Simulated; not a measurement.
Species: HAlF, SMILES `[F][AlH-]` (charge -1, multiplicity 1).

Question: Give a relaxed geometry from the program with B3LYP-D3(BJ)/def2-TZVPD.

Answer: The end point of this relaxation (the atoms follow the SMILES, hydrogens last).
Bonds (Å): F1–Al2 1.743, Al2–H3 1.719. Angles (°): F1–Al2–H3 98.0.
